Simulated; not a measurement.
Which isomer of CH3F3OSi gives these data?

These gas-phase data were calculated for one isomer of CH3F3OSi at r2SCAN-D4/def2-SVP (harmonic, unscaled wavenumbers; equilibrium rotational constants with average atomic masses):

| Item | Value |
| --- | --- |
| rotational constants | 3.836, 2.079, 2.065 GHz |
| all wavenumbers above 1500 cm⁻¹ | 3808, 3097, 2981 |

Candidates:

(1) `FCO[SiH](F)F`, a singlet
(2) `OC[Si](F)(F)F`, a singlet
(3) `CO[Si](F)(F)F`, a singlet

Which structure fits?

Candidate (2). The band at 3808 cm⁻¹ lies where the O–H stretch is expected; (1), (3) have no mode between 3300 and 4000 cm⁻¹.

The same quantities for all candidates:

```
     rotational constants (GHz)  wavenumbers above 1500 cm⁻¹  E above the lowest, r2SCAN-D4/def2-SVP (kcal/mol)
(1)         4.222, 2.111, 1.958       3115, 3030, 2376, 1517                                               41.1
(2)         3.836, 2.079, 2.065             3808, 3097, 2981                                               27.6
(3)         3.859, 2.209, 2.183             3153, 3112, 3019                                                0.0
```

Harmonic stretches to hydrogen usually lie a few per cent above observed fundamentals. Each candidate is one conformer. Programs: an electronic-structure code.

Timing: 6 timed runs behind this (inputs of 9 atoms) took 9.3 to 48 s of wall time each (median 33 s), on 2 threads of Intel Xeon 6975P-C (Granite Rapids). Launch command: `dft run input.yaml --threads 2 --pin off --max-ram 4350MiB --events-out events.jsonl --progress --plain --runs-dir runs`. The hosts were shared with other jobs. The program was a development build.
